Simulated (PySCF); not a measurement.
An unknown is described by computed data only.

Elements present: C, F, H and Si. Monoisotopic mass: 99.9956 u.

* XPS: Si2p3/2 107.8, C1s 297.7, F1s 693.9 (×3), Si1s 1847.5 eV [ΔSCF SCAN, pcX-2 on the ionised atom, pcseg-1 elsewhere, spin-free X2C, 2p3/2 from a spin–orbit splitting computed afterwards within the 2p shell]
* 13C NMR: chemical shifts (computed TMS as zero) by class: 119.6 (1 C) ppm [GIAO HF/pcSseg-2]
* UV, first state: lowest singlet excitation: 8.71 eV (142 nm, f = 0.031) [TDDFT PBE0/def2-SVPD]
* Rotational structure: rotational constants A, B, C: 5.336, 2.939, 2.938 GHz [PBE0-D3(BJ)/def2-SVP]
* Triplet: lowest triplet excitation (Tamm–Dancoff): 7.81 eV [TDA PBE0/def2-SVPD]
* Dipole: 2.14 D [PBE0/def2-SVPD]

The electronic properties come from PySCF, for the isolated species, density fitting. Levels stand in brackets. Geometry: PBE0-D3(BJ)/def2-SVP; no solvent, vibrations or thermal averaging. NMR classes are plain means over equivalent atoms (diastereotopic ones count apart unless rotation or inversion swaps them), as if these changed places fast.

**Question.** Which formula fits the mass and the elements?

**Answer.** CH3F3Si (calculated 99.9956). No other formula that holds each of these elements comes within 0.0003 u with a fitting electron parity and a possible valence count.

**Question.** Give a SMILES that accounts for the data.

**Answer.** Numbering: `[F:1][C:2]([F:3])([F:4])[SiH3:5]`. Its formula, CH3F3Si, gives 0 degrees of unsaturation, so no ring and no π bond. The one carbon: CF3 carbon [C2] (119.6 ppm). The core levels belong to: Si2p3/2 107.8 eV, SiH3 silicon [Si5]; C1s 297.7 eV, CF3 carbon [C2]; F1s 693.9 eV, fluorine of a CF3 group [F1/F3/F4]; Si1s 1847.5 eV, SiH3 silicon [Si5]. By its constants the optimised geometry is a nearly prolate symmetric top. Structure: H3SiCF3 (`FC(F)(F)[SiH3]`). Computed isomers that give other values at the same levels: `C[Si](F)(F)F` (core binding energies: Si2p3/2 110.1, C1s 291.6, F1s 693.3 (×3), Si1s 1850.4 eV). The assignments are read from this structure; whether some other isomer fits the data as well wasn't checked.

Timing: 5 timed runs behind this (inputs of 8 atoms) took 16 s to 2 min of wall time each (median 23 s), on one thread (processor not recorded). Of these: HF/pcSseg-2 NMR shielding, 19 s; PBE0-D3(BJ)/def2-SVP geometry optimisation, 35 s; TDDFT PBE0/def2-SVPD, 2 min. This isn't a like-for-like benchmark.
